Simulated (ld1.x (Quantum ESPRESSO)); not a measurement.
## PBEsol ultrasoft dataset for silver, scalar-relativistic all-electron reference.

Input for ld1.x (Quantum ESPRESSO) 7.5:

```
&input
   title='Ag', zed=47., rel=1, dft='PBESOL', iswitch=3,
   config='[Kr] 4d10 4f-2 5s1 5p0',
   nld=4, rlderiv=2.65, eminld=-6.0, emaxld=5.0, deld=0.02
 /
 &inputp
   pseudotype=3, tm=.true., lloc=-1, rcloc=1.25,
   nlcc=.false.,
   which_augfun='PSQ', rmatch_augfun_nc=.true.,
   file_pseudopw='Ag.UPF', file_wfcaegen='ae.wfc', file_wfcncgen='nc.wfc', file_beta='beta', file_chi='chi', file_wfcusgen='us.wfc'
 /
8
5S  1  0   1.00   0.00  2.30  2.45  0.0
5S  1  0   0.00   0.80  2.30  2.45  0.0
4P  2  1   6.00   0.00  1.35  1.65  0.0
5P  3  1   0.00   0.00  1.35  1.65  0.0
4D  3  2  10.00   0.00  2.00  2.20  0.0
4D  3  2   0.00   4.50  2.00  2.20  0.0
4F  4  3  -2.00  -0.10  2.05  2.20  0.0
4F  4  3  -2.00   0.25  2.05  2.20  0.0
 &test
   configts(1)='4p6 4d10 5s1 5p0'
 /
```

Command:

```bash
ld1.x < Ag.in > Ag.out
```

The program printed (shortened: banner, matrices, multipoles, cross overlaps and the repeated all-electron block are left out):

```
Program LD1 v.7.5
     --------------------------- All-electron run ----------------------------

     Ag
     scalar relativistic calculation

     atomic number is 47.00
     dft =PBESOL   lsd =0 sic =0 latt =0  beta=0.20 tr2=1.0E-14
     Exchange-correlation= PBESOL
                           (   1   4  10   8   0   0   0)
     mesh =1237 r(mesh) =  99.46963 a.u. xmin = -7.00 dx = 0.01250
     1 Ry =  13.60569312 eV, c = 137.03599908

     n l     nl                  e(Ry)          e(Ha)          e(eV)
     1 0     1S 1( 2.00)     -1860.7139      -930.3570    -25316.3028
     2 0     2S 1( 2.00)      -273.9810      -136.9905     -3727.7009
     2 1     2P 1( 6.00)      -245.7977      -122.8988     -3344.2476
     3 0     3S 1( 2.00)       -50.2097       -25.1048      -683.1372
     3 1     3P 1( 6.00)       -40.9546       -20.4773      -557.2152
     4 0     4S 1( 2.00)        -6.9800        -3.4900       -94.9679
     4 1     4P 1( 6.00)        -4.3006        -2.1503       -58.5130
     3 2     3D 1(10.00)       -26.3487       -13.1744      -358.4925
     4 2     4D 1(10.00)        -0.5478        -0.2739        -7.4526
     5 0     5S 1( 1.00)        -0.3249        -0.1624        -4.4204
     5 1     5P 1( 0.00)        -0.0491        -0.0246        -0.6684

     final scf error:  4.3E-15 reached in  26 iterations

     Etot =  -10627.010055 Ry,   -5313.505027 Ha, -144587.837622 eV

     Ekin =   11039.570900 Ry,    5519.785450 Ha,  150201.013874 eV
     Encl =  -25693.276698 Ry,  -12846.638349 Ha, -349574.838074 eV
     Eh   =    4319.743760 Ry,    2159.871880 Ha,   58773.107973 eV
     Exc  =    -293.048017 Ry,    -146.524009 Ha,   -3987.121395 eV

     normalization and overlap integrals

     s(1S/1S) =  1.000000  <r> =   0.0311  <r2> =    0.0013  r(max) =   0.0202
     s(2S/2S) =  1.000000  <r> =   0.1350  <r2> =    0.0215  r(max) =   0.1136
     s(2P/2P) =  1.000000  <r> =   0.1177  <r2> =    0.0169  r(max) =   0.0907
     s(3S/3S) =  1.000000  <r> =   0.3688  <r2> =    0.1556  r(max) =   0.3328
     s(3P/3P) =  1.000000  <r> =   0.3678  <r2> =    0.1571  r(max) =   0.3246
     s(4S/4S) =  1.000000  <r> =   0.9118  <r2> =    0.9430  r(max) =   0.8186
     s(4P/4P) =  1.000000  <r> =   1.0010  <r2> =    1.1503  r(max) =   0.8714
     s(3D/3D) =  1.000000  <r> =   0.3459  <r2> =    0.1426  r(max) =   0.2725
     s(4D/4D) =  1.000000  <r> =   1.4189  <r2> =    2.5100  r(max) =   1.0381
     s(5S/5S) =  1.000000  <r> =   3.1342  <r2> =   11.4663  r(max) =   2.4902
     s(5P/5P) =  1.000000  <r> =   5.3545  <r2> =   35.4286  r(max) =   3.7616

     ------------------------ End of All-electron run ------------------------

     --------------------- Generating US pseudopotential ---------------------

      Generating local potential from pseudized AE potential:
      Matching radius rcloc =   1.2500

      Local pseudo, rcloc= 1.252 Estimated cut-off energy=    16.20 Ry
      Wfc-us  5S rcutus= 2.459  Estimated cut-off energy=     7.31 Ry
      Wfc-us  5S rcutus= 2.459  Estimated cut-off energy=     9.31 Ry
      Wfc-us  4P rcutus= 1.648  Estimated cut-off energy=    31.57 Ry
      Wfc-us  5P rcutus= 1.648  Estimated cut-off energy=    58.50 Ry
      Wfc-us  4D rcutus= 2.225  Estimated cut-off energy=    23.92 Ry
      Wfc-us  4D rcutus= 2.225  Estimated cut-off energy=    24.13 Ry
      Wfc-us  4F rcutus= 2.225  Estimated cut-off energy=    27.99 Ry
      Wfc-us  4F rcutus= 2.225  Estimated cut-off energy=    28.24 Ry

     Q pseudized with Bessel functions
     Expected ecutrho=     229.7290 due to l1=  1   l2=  2

     ------------------- End of pseudopotential generation -------------------

     Computing logarithmic derivative in   2.63431
     Computing logarithmic derivative in   2.63431
     Computing the partial wave expansion
     R is outside the sphere for l=    0 j= 0.00
     R is outside the sphere for l=    0 j= 0.00
     R is outside the sphere for l=    1 j= 0.00
     R is outside the sphere for l=    1 j= 0.00
     R is outside the sphere for l=    2 j= 0.00
     R is outside the sphere for l=    2 j= 0.00
     R is outside the sphere for l=    3 j= 0.00
     R is outside the sphere for l=    3 j= 0.00

     ---------------------- Testing the pseudopotential ----------------------

     Ag
     scalar relativistic calculation

     atomic number is 47.00   valence charge is 17.00
     dft =PBESOL   lsd =0 sic =0 latt =0  beta=0.20 tr2=1.0E-14
     mesh =1237 r(mesh) =  99.46963 xmin = -7.00 dx = 0.01250

     n l     nl             e AE (Ry)        e PS (Ry)    De AE-PS (Ry)
     2 1     4P   1( 6.00)       -4.30063       -4.30063       -0.00000
     3 2     4D   1(10.00)       -0.54776       -0.54776        0.00000
     1 0     5S   1( 1.00)       -0.32490       -0.32490        0.00000
     3 1     5P   1( 0.00)       -0.04913       -0.04913        0.00000

     eps = 9.7E-16  iter =  4

     Etot =  -10627.010055 Ry,   -5313.505027 Ha, -144587.837622 eV
     Etotps =  -225.017215 Ry,    -112.508608 Ha,   -3061.515180 eV

     Ekin =      45.882625 Ry,      22.941312 Ha,     624.264911 eV
     Encl =    -526.627613 Ry,    -263.313807 Ha,   -7165.133697 eV
     Ehrt =     200.529658 Ry,     100.264829 Ha,    2728.344993 eV
     Ecxc =     -22.985782 Ry,     -11.492891 Ha,    -312.737494 eV
     Epseu=      78.183897 Ry,      39.091948 Ha,    1063.746106 eV

     ---------------------- End of pseudopotential test ----------------------
```

Note: ghost state, extra bound levels that the all-electron valence spectrum of the same l lacks: s at -424.1 eV (p not tested). A true bound ghost makes a file unfit for plane-wave use. Its overlap operator is not positive definite in a basis up to 400 Ry (lowest eigenvalue p -0.16), so the file is unfit for use: the generalised eigenproblem breaks down once the basis is large enough, and its test numbers describe a broken file.

Generation and configuration tests took about 1.6 s on one core of a shared server CPU.
